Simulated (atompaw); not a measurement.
# PBE PAW (atompaw) dataset for Bk (Z = 97), scalar-relativistic all-electron reference.

Bk (Z = 97), PAW, made with atompaw 4.2.0.5 (PBE, scalar-relativistic). Core [Xe] 4f14 5d10, reference 5f9 6s2 6p6 6d0 7s1 7p0 (charge +1). Waves: 6s (bound): rc 2.45 bohr; 7s (bound): rc 3.00 bohr; 6p (bound): rc 2.20 bohr; 7p (bound, empty): rc 3.00 bohr; 6d (bound, empty): rc 3.00 bohr; 6d channel at 3.75 Ry: rc 3.00 bohr; 5f (bound): rc 1.35 bohr; 5f channel at 0.45 Ry: rc 1.35 bohr. Local part: troulliermartins scheme with l = 4 at 0 Ry, radius 2.95 bohr. Core correction: smooth core density matched at 1.60 bohr. Augmentation charge: besselshape compensation charge, radius 2.95 bohr; PAW radius 3.00 bohr; waves and projectors: custom polynom2 7 10 vanderbiltortho.

Poles of the logarithmic derivatives, all-electron (AE) and pseudo (PS). s: poles at -4.5, 1.6 (AE) and -4.5, 1.2, 4.9 (PS) Ry. p: poles at -2.1, 3.5 (AE) and -2.1, 1.6 (PS) Ry. d: poles at 0.4 (AE) and 0.5 (PS) Ry. f: poles at -0.7, 3.4 (AE) and -0.7, 3.5 (PS) Ry. Test radius 3.01 bohr.

- Ghost test: no extra level below or beside the all-electron valence levels (s, p, d, f tested) (spherical-Bessel basis up to 400 Ry, 20 bohr box)
- Lowest eigenvalue of the overlap operator: 0.45 (p channel)
- Overlap eigenvalues printed by atompaw (projector basis): 0.494, 0.722, 0.827, 25.1, 123, 1.34e+03, 6.46e+03, 1.82e+05
- Share of each valence orbital outside the PAW sphere: 6s 0 %, 7s 68 %, 6p 3 %, 7p 92 %, 6d 43 %, 5f 2 %

Cost: the atompaw run behind this took 11 s on one thread (processor not recorded).
